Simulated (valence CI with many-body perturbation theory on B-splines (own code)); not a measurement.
Values are calculated unless marked as measured or tabulated.
# Ds29+: magnetic and hyperfine properties of the levels

Method: relativistic CI+MBPT: three valence electrons over a frozen Dirac-Fock core [Xe] 4f14 5d10, a basis of 8 s, 8 p, 9 d, 9 f, 6 g, 3 h, 2 i functions for each j, with the one-electron correlation potential Σ1 (screened to all orders), the two-electron term Σ2, the three-electron term Σ3, Breit, model QED; selected single and double excitations, second order for the rest, scaled by the run's own slope (own B-spline code, finite nucleus).

The last digits are not significant, and no measured levels were compared; by estimate large intervals hold to a few tenths of a per cent, small ones and those within an open d or f shell to about a per cent. Core correlation moves these levels by up to 11000 cm⁻¹, and in measured spectra 5 to 20 % of such shifts remained as error; rates that hang on mixing are uncertain with them. The start configuration was taken from a lighter ion of the sequence.

A/g_I is the dipole constant over the nuclear g factor μ/I (μ in nuclear magnetons, uniformly magnetised nucleus), B/Q the quadrupole constant per barn. Both hold the static response of the core; the bare values leave it out. Large factors of s and p1/2 electrons are usually good to 5 to 10 %; those of open d and f shells near neutrality can be off by tens of per cent, and small factors of p3/2, d and f electrons come from cancelling terms and can be off by a factor of two or in sign, in half-filled shells by more. B is blank for J = 1/2, where it vanishes, and for nearly pure S terms. Energies count from the lowest level.

Levels are named by their leading jj configuration (3d3/2^4 stands for four electrons in 3d with j = 3/2), which in mixed levels can hold well under half, so a name can repeat and another be missing. Letters in brackets count levels of one name in rising energy.

```csv
Level,E (cm⁻¹),g,A/g_I (MHz),A/g_I bare,B/Q (MHz/b),B/Q bare
(5f5/2^3) J=9/2,0.0,0.808,5950,5360,872,726
(5f5/2^3) J=3/2,25281,0.790,6000,5240,-458,-392
(5f5/2^3) J=5/2,41650,0.793,6160,5370,715,567
(5f5/2^2 5f7/2) J=11/2 [a],53819,0.978,3670,4100,2390,1660
(5f5/2^2 5f7/2) J=9/2 [a],68233,1.001,3410,4160,-2230,-1730
(5f5/2^2 6s) J=7/2,73735,0.702,-187000,-178000,6050,4710
(5f5/2^2 5f7/2) J=5/2 [a],76723,0.990,3500,3880,-4550,-3440
(5f5/2^2 5f7/2) J=13/2,76828,1.016,3190,4020,7120,5080
(5f5/2^2 5f7/2) J=3/2 [a],77197,1.297,-586,2010,-2310,-1890
(5f5/2^2 5f7/2) J=7/2 [a],79058,0.995,3480,4160,-5130,-3840
(5f5/2^2 6s) J=9/2,82921,0.983,186000,178000,6250,4870
(5f5/2^2 5f7/2) J=7/2 [b],89344,1.068,2460,3300,2570,1710
(5f5/2^2 6s) J=3/2,89736,0.512,-340000,-324000,-2550,-1940
(5f5/2^2 5f7/2) J=15/2,90080,1.035,2920,3970,12400,8780
(5f5/2^2 6s) J=5/2,96631,1.056,333000,317000,-3750,-2870
(5f5/2^2 5f7/2) J=5/2 [b],97772,1.106,2030,3470,4770,3620
(5f5/2^2 5f7/2) J=1/2,97975,0.246,13600,11200,,
(5f5/2^2 5f7/2) J=3/2 [b],98183,1.057,2720,3950,1540,1290
(5f5/2^2 5f7/2) J=11/2 [b],99807,1.046,2740,3680,4920,3260
(5f5/2^2 5f7/2) J=9/2 [b],107360,1.091,2160,3370,5060,3470
(5f5/2 5f7/2^2) J=13/2 [a],120140,1.038,2880,3460,5700,4120
(5f5/2 5f7/2^2) J=9/2 [a],132820,1.074,2420,3540,-3450,-2470
(5f5/2^2 6s) J=1/2,135330,2.274,1660000,1580000,,
(5f5/2 5f7/2^2) J=7/2 [a],135550,1.097,2080,3010,-2700,-2040
(5f5/2 5f7/2 6s) J=11/2 [a],136080,1.123,149000,143000,8000,5800
(5f5/2 5f7/2^2) J=15/2,136490,1.078,2340,3360,9610,6790
(5f5/2 5f7/2^2) J=11/2 [a],137850,1.089,2170,3080,1350,755
(5f5/2 5f7/2 6s) J=9/2 [a],139030,1.045,-22600,-20500,5140,3610
(5f5/2 5f7/2^2) J=3/2 [a],140210,1.270,-256,1390,-951,-589
(5f5/2 5f7/2 6s) J=7/2 [a],141460,1.170,114000,110000,-795,-860
(5f5/2^2 5f7/2) J=7/2 [c],143530,1.253,25.0,2490,8150,5790
(5f5/2 5f7/2^2) J=5/2 [a],148600,1.178,1100,2650,-5330,-3950
(5f5/2 5f7/2 6s) J=9/2 [b],149290,1.070,74700,71900,3710,2720
(5f5/2 5f7/2^2) J=9/2 [b],150160,1.081,2290,3000,3840,2770
(5f5/2 5f7/2 6s) J=5/2 [a],150330,1.016,-162000,-153000,-1340,-1210
(5f5/2 5f7/2 6s) J=7/2 [b],154070,0.991,-59500,-55800,-72.9,-113
(5f5/2 5f7/2^2) J=1/2,154890,0.412,12100,9610,,
(5f5/2 5f7/2^2) J=11/2 [b],155730,1.099,2070,3380,1470,984
(5f5/2 5f7/2^2) J=13/2 [b],159290,1.056,2670,3620,6430,4820
(5f5/2 5f7/2^2) J=5/2 [b],162290,0.935,4060,4620,2060,1820
```

Cost: the calculation behind this needed 3.1 min on one thread of Intel Xeon at 2.3 GHz. The host was shared with other jobs.
